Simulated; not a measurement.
Reaction (redistribution): `CC[O][Sb]([SiH3])[Cl]` + SiH₄ → `[SiH3][SbH][Cl]` + `CCO[SiH3]`

Program: an electronic-structure code. Geometries: PBE0-D4/def2-TZVP. ΔE: electronic, gas phase. CCSD(T)/CBS adds triple-zeta CCSD(T) − MP2 to the extrapolated MP2 energy (def2 sets, frozen cores). This one scheme is used for every species. DFT in def2-TZVPP. def2 core potentials past Kr. For Sb outer-core shells are correlated without core-valence functions, which leaves a few kJ/mol of doubt a bond. Each species was taken in one conformer, which may not be the lowest.

`CC[O][Sb]([SiH3])[Cl]`:

```xyz
14

C    -0.723    2.037   -0.946
C    -0.112    0.795   -1.552
O     0.394   -0.077   -0.554
Sb   -0.696   -1.569    0.086
Si    1.193   -2.189    1.747
Cl   -1.922   -0.479    1.810
H    -1.042    2.726   -1.734
H     0.005    2.547   -0.313
H    -1.592    1.790   -0.331
H    -0.848    0.282   -2.189
H     0.734    1.060   -2.194
H     2.321   -2.821    1.014
H     0.650   -3.157    2.736
H     1.638   -0.946    2.421
```

SiH₄:

```xyz
5

Si    0.000    0.000    0.000
H    -1.274   -0.671    0.361
H     0.643    0.534    1.227
H    -0.277    1.116   -0.939
H     0.908   -0.979   -0.648
```

`[SiH3][SbH][Cl]`:

Z-matrix (Å, degrees):
```
Si
Sb 1 2.585
H 1 1.483 2 110.4
H 1 1.485 2 108.3 3 120.7
H 1 1.489 2 108.7 3 -120.8
Cl 2 2.368 1 92.7 3 -48.1
H 2 1.714 1 90.0 3 46.3
```

`CCO[SiH3]`:

```xyz
12

C     0.670    0.241   -1.789
C     0.536    0.337   -0.290
O    -0.597   -0.401    0.128
Si   -1.041   -0.511    1.704
H    -0.219    0.644   -2.279
H     1.541    0.805   -2.130
H     0.789   -0.800   -2.096
H     0.431    1.387    0.015
H     1.438   -0.057    0.198
H    -1.330    0.837    2.272
H     0.042   -1.128    2.522
H    -2.258   -1.355    1.744
```

| level | ΔE (kJ/mol) |
| --- | --- |
| RPA@PBE/def2-TZVPP | -62.1 |
| CCSD/CBS(def2) | -67.4 |

Q: What does CCSD(T)/CBS give? (Best estimate.)

A: the program gave: -60.8 kJ/mol. The listed levels differ from it by -1.3, -6.6 kJ/mol.

Largest T1 diagnostic among the species: 0.014.

From r2SCAN to r2SCAN0 (25 % exact exchange), in def2-TZVPP and without D4, ΔE moves by −11.1 kJ/mol. Leaving LDA and LC-ωPBE aside and taking each functional with its dispersion term where it has one, the values, not all of them listed here, spread over 25.2 kJ/mol, from r2SCAN0-D4 to BLYP-D4. LDA lies −4.1 kJ/mol from PBE without D4. The D4 term adds +8.6 kJ/mol with B3LYP and +5.1 kJ/mol with PBE0; it sums over pairs of atoms, weighted by their polarisabilities, and B3LYP, whose exchange is more repulsive, gets the larger term.

B3LYP here is the variant with VWN-RPA as its local correlation; programs differ in this.

CCSD(T)/CBS has its own doubt, a few kJ/mol and more with outer-core shells, so smaller differences from it don't rank the levels.

Wall-clock times of runs on species here (5 to 14 atoms): BLYP-D4/def2-TZVPP single point (4 runs), 0.5 to 3 s each on 2 to 4 threads, plus one NVIDIA H100 GPU for one of the runs; LC-wPBE/def2-TZVPP single point (3 runs), 0.95 to 2.8 s each on 2 to 4 threads, plus one NVIDIA H100 GPU for one of the runs; PBE0-D4/def2-TZVP relaxation (4 runs), 2 to 31 s each on 2 to 4 threads, plus one NVIDIA H100 GPU for one of the runs; PBE0-D4/def2-TZVP vibrational analysis (4 runs), 9 s to 2 min each on 2 to 4 threads, plus one NVIDIA H100 GPU for one of the runs. They ran on various AMD EPYC and Arm Neoverse processors (where recorded). Some hosts and some GPUs were shared with other jobs. The program was a development build.
